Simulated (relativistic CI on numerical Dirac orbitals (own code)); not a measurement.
**One change at a time: Mt XII**

Base calculation: Dirac-Coulomb-Breit CI, separate exchange-only KLI orbitals for each configuration, a model potential for QED, unscaled Slater integrals.

Configuration list (outside the closed core [Xe] 4f14 5d10): 5f¹²6s²6p⁶, 5f¹⁴6s²6p⁴, 5f¹³6s²6p⁵, 5f¹²6s²6p⁵6d, 5f¹⁴6s6p⁵, 5f¹⁴6p⁶, 5f¹³6s²6p⁴6d, 5f¹³6s6p⁶, 5f¹³6s²6p⁴7s, 5f¹²6s²6p⁵6f, 5f¹¹6s²6p⁶6d, 5f¹²6s6p⁶6d, 5f¹²6s²6p⁵7s, 5f¹³6s²6p⁴7p, 5f¹³6s6p⁵6d, 5f¹³6p⁶7s. Levels of other configurations are missing.

Variants: (1) configuration mixing switched off; (2) only the first 3 configurations. Shifts of the energy above 5f¹⁴6s²6p⁴ ³P2, in cm⁻¹, for the lowest level and the first level of each name with at least 55 % of one term (blank where a level changes its place among those of its configuration and J or its character, or is not in the variant):

```tsv
Level	Base	Δ(1)	Δ(2)
5f¹⁴6s²6p⁴ ³P2	0	0	0
5f¹⁴6s²6p⁴ ¹S0	26658	+1809	+1542
5f¹³6s²6p⁵ ³F4	122363	+2044	+2563
5f¹³6s²6p⁵ ³G5	126697	+1666	+2438
5f¹³6s²6p⁵ ¹D2	142323	+2474	+2651
5f¹³6s²6p⁵ ³D1	176458	+2072	+2829
5f¹²6s²6p⁶ ³H6	267699	-1169	-397
5f¹²6s²6p⁶ ³F4	273779	-1396	-279
5f¹²6s²6p⁶ ³H5	305331	-1140	-368
5f¹²6s²6p⁶ ³F3	313238	-793	-161
5f¹⁴6s²6p⁴ ³P1	318852	+1922	+117
5f¹²6s²6p⁶ ³P0	323362	-494	+820
5f¹²6s²6p⁶ ¹I6	337395	-508	+264
5f¹²6s²6p⁶ ³P1	345075	-2665	+699
5f¹²6s²6p⁶ ³H4	348325	-622	-303
5f¹²6s²6p⁶ ¹S0	410912	+2090	+1120
5f¹³6s²6p⁵ ³D3	458127	+4579	+5575
5f¹³6s²6p⁵ ³G3	491058	+4668	+5479
5f¹³6s²6p⁴6d ³P°0	499797	-349	
5f¹³6s²6p⁴6d ⁵I°8	525079	-944
```

At this charge transitions that keep the count of f electrons are usually good to a few per cent. Terms inside the open d or f shell come out 10 to 20 % too wide with unscaled integrals. Levels and lines within the n = 5 or 6 shells can be off by up to 10 % or somewhat more, and those that change n by about 2 %, since core polarisation is missing. Levels that differ in their count of f electrons can be misplaced by several ten thousand cm⁻¹, since the correlation energy of f electrons is missing or only estimated; rates across such gaps can be off by orders of magnitude. The computed lowest level isn't the tabulated ground level, which NIST ASD gives as 5f12 3H6; for such ions that label comes from theory and may be the wrong one.

Ionisation energy from one configuration of each of the two ions, the ground ones as tabulated or assumed: base 232.275 eV. The NIST ASD value (theoretical) is 235.9 ± 2.5 eV.

LS names give the leading component of a level, which can be under half, so a name can repeat, a term be missing and a line seem to break the LS rules.

Timing: 3 timed runs behind this needed 0.35 to 3.8 s of wall time each, on one thread (processor not recorded).
